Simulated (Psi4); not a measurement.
## Nuclear repulsion and electron count by hand

System: CCl3 (SMILES Cl[C](Cl)Cl), doublet, at a GFN2-xTB geometry. Level: TPSS/def2-SV(P) run with Psi4. Sums are taken with unrounded values, so a last digit can differ.

Coordinates (Å):

```
atom         x         y         z
----  --------  --------  --------
C1    -0.00495  -0.00529   0.30399
Cl2   -0.00002   1.67596  -0.00662
Cl3    1.45180  -0.83693  -0.02670
Cl4   -1.45003  -0.83716  -0.07396
```

Q: Work out the nuclear repulsion energy and the numbers of alpha and beta electrons.

A: In atomic units each pair adds Z_i Z_j / r_ij, with r in bohr (1 bohr = 0.529177 Å).
| pair | r (Å) | r (bohr) | Z_i Z_j | term (Eh) |
|---|---|---|---|---|
| C1-Cl2 | 1.7097 | 3.2309 | 102 | 31.5703 |
| C1-Cl3 | 1.7097 | 3.2309 | 102 | 31.5703 |
| C1-Cl4 | 1.7097 | 3.2309 | 102 | 31.5703 |
| Cl2-Cl3 | 2.9022 | 5.4844 | 289 | 52.6951 |
| Cl2-Cl4 | 2.9022 | 5.4844 | 289 | 52.6951 |
| Cl3-Cl4 | 2.9022 | 5.4844 | 289 | 52.6951 |
The sum is 252.7962 Eh; Psi4 gives 252.7962 Eh. The atomic numbers add up to 57, so at charge +0 there are 57 electrons; multiplicity 2 means 1 unpaired, so 29 alpha and 28 beta.
